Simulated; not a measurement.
All-electron atom: Lu+ in [Xe] 4f14 5d1 6s1 (not the ground configuration).

All-electron calculation, scalar-relativistic Kohn-Sham, PBE, spin-unpolarised, spherical densities, finite nucleus; Fermi nuclear charge, rms radius 5.37 fm. Program: a radial shooting solver on a logarithmic mesh with Libxc functionals.

Energy parts (eV):
| part | energy |
|---|---|
| total | -396230.44 |
| kinetic | 432825.48 |
| electron-nucleus | -975845.78 |
| Hartree | 154952.23 |
| exchange-correlation | -8162.38 |

Orbitals (lengths in bohr, moments of r in powers of bohr; r(max) is where P^2 peaks):
orbital  occ.  eigenvalue (eV)       <r^4>   <1/r>   r(max)
1s          2        -63232.28   7.073e-07   82.19  0.01214
2s          2        -10769.80   0.0001081   19.18  0.06931
2p          6        -9477.145  0.00008345   17.56  0.05660
3s          2        -2445.890    0.004024   7.091   0.1957
3p          6        -2057.816    0.004285   6.589   0.1931
3d         10        -1591.462    0.003333   6.237   0.1574
4s          2        -492.2615     0.09682   3.000   0.4461
4p          6        -364.8955      0.1290   2.734   0.4671
4d         10        -198.6291      0.1979   2.420   0.4808
4f         14         -16.3328       1.503   1.828   0.4687
5s          2         -67.7493       3.578   1.133    1.043
5p          6         -38.3787       7.741  0.9371    1.196
5d          1          -7.8706       116.5  0.5256    1.792
6s          1         -10.2085       246.0  0.3741    2.916

The highest occupied level is 5d at -7.871 eV. The density falls to 0.001 e/bohr^3 at r = 4.44 bohr.

Cost: the calculation behind this took 0.18 s of wall time on one thread (processor not recorded).
